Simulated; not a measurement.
Species: the mendelevium ion Md56+. Configuration: [Kr] 4d9.

Method: Dirac Kohn-Sham, BLYP, spin-unpolarised, spherical densities, finite nucleus; open shells fill j = l - 1/2 first; Fermi nuclear charge, rms radius 5.89 fm (estimated from 0.836 A^(1/3) + 0.57 fm); computed with a radial shooting solver on a logarithmic mesh with Libxc functionals.

Energy parts (eV):
total: -911280.66
kinetic: 1199017.58
electron-nucleus: -2280239.21
Hartree: 182151.62
exchange-correlation: -12210.64

Orbitals (lengths in bohr, moments of r in powers of bohr; r(max) is where P^2 peaks):
orbital  occ.  eigenvalue (eV)    r(max)
1s1/2       2        -148747.2  0.006778
2s1/2       2        -31211.22   0.04183
2p1/2       2        -30339.83   0.02890
2p3/2       4        -24178.98   0.03909
3s1/2       2        -10248.45    0.1185
3p1/2       2        -9847.589    0.1088
3p3/2       4        -8366.172    0.1285
3d3/2       4        -7747.320   0.09801
3d5/2       6        -7463.707    0.1030
4s1/2       2        -4589.425    0.2542
4p1/2       2        -4406.039    0.2483
4p3/2       4        -3928.053    0.2804
4d3/2       4        -3648.489    0.2638
4d5/2       5        -3556.870    0.2721

The highest occupied level is 4d5/2 at -3556.9 eV. The electron density at the nucleus is 1.327e+07 e/bohr^3. Summed over all electrons, <r^2> = 1.802 bohr^2, which gives a Langevin (diamagnetic) susceptibility term of -1.43 x 10^-6 cm^3/mol.

The calculation behind this took 0.1 s on one thread (processor not recorded).
